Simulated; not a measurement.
Reactions of `[Cl][GeH2][SeH]`.

Program: an electronic-structure code. Geometries: PBE0-D4/def2-TZVP. ΔE: electronic, gas phase. CCSD(T)/CBS adds triple-zeta CCSD(T) − MP2 to the extrapolated MP2 energy (def2 sets, frozen cores). This one scheme is used for every species. DFT in def2-TZVPP. def2 core potentials past Kr. For Ga, Ge, Se, Sn outer-core shells are correlated without core-valence functions, which leaves a few kJ/mol of doubt a bond. Scalar relativity is left out up to krypton. Each species was taken in one conformer, which may not be the lowest. Close contacts that the SMILES don't draw, and that count in the energies: Ga···S 2.62 Å in `S[CH2][GaH2]`.

| reaction | r2SCAN-D4 (eV) | PBE-D4 (eV) | CCSD/CBS(def2) (eV) |
| --- | --- | --- | --- |
| `[Cl][GeH2][SeH]` + `O[SiH2]F` → `F[SiH2][O][GeH2][Cl]` + H₂Se | 0.08 | 0.17 | 0.06 |
| `[Cl][GeH2][SeH]` + `[SH][SnH3]` → `[Cl][GeH3]` + `[SH][SnH2][SeH]` | -0.27 | -0.26 | -0.32 |
| `[Cl][GeH2][SeH]` + `CN([SiH2]Cl)[SiH](O)F` → `C[N]([SiH2]Cl)[GeH2][Cl]` + `O[SiH](F)[SeH]` | 0.43 | 0.39 | 0.40 |
| `[Cl][GeH2][SeH]` + `CO[SiH](C)Cl` → `C[O][GeH]([Cl])[SeH]` + `C[SiH2]Cl` | 0.62 | 0.57 | 0.67 |
| `[Cl][GeH2][SeH]` + `S[CH2][GaH2]` → `S[CH2][GeH2][Cl]` + `[GaH2][SeH]` | -0.53 | -0.51 | -0.60 |
| `[Cl][GeH2][SeH]` + `CC=S` → `CC(=S)[SeH]` + `[Cl][GeH3]` | 0.63 | 0.60 | 0.78 |
| `[Cl][GeH2][SeH]` + `C[Si](C)(F)S` → `C[Si](C)(F)[SeH]` + `[SH][GeH2][Cl]` | 0.04 | 0.03 | 0.03 |
| `[Cl][GeH2][SeH]` + `OC(F)(F)F` → `FC(F)(F)[O][GeH2][Cl]` + H₂Se | 0.21 | 0.28 | 0.21 |
| `[Cl][GeH2][SeH]` + H₂S → `[SH][GeH2][Cl]` + H₂Se | 0.04 | 0.05 | 0.08 |
| `[Cl][GeH2][SeH]` + `O[SiH](F)[SiH2]Cl` → `O[SiH](F)[SeH]` + `Cl[SiH2][GeH2][Cl]` | -0.39 | -0.34 | -0.41 |

Task: Give the CCSD(T)/CBS values in the same order. (Best estimate.)

Result: the program gave: 0.07, -0.32, 0.38, 0.63, -0.57, 0.72, 0.03, 0.21, 0.07, -0.41 eV.

Largest T1 diagnostic: 0.016, for `CC=S`.

Wall-clock times of runs on species here (3 to 14 atoms): PBE-D4/def2-TZVPP single point (26 runs), 0.2 to 6 s each on 2 to 4 threads, plus one NVIDIA H100 GPU for 4 of the runs; PBE0-D4/def2-TZVP vibrational analysis (21 runs), 2.9 s to 3 min each on 2 to 4 threads, plus one NVIDIA H100 GPU for one of the runs. They ran on various AMD EPYC, Arm Neoverse and Intel Xeon processors (where recorded). Some hosts and some GPUs were shared, and the program was a development build.
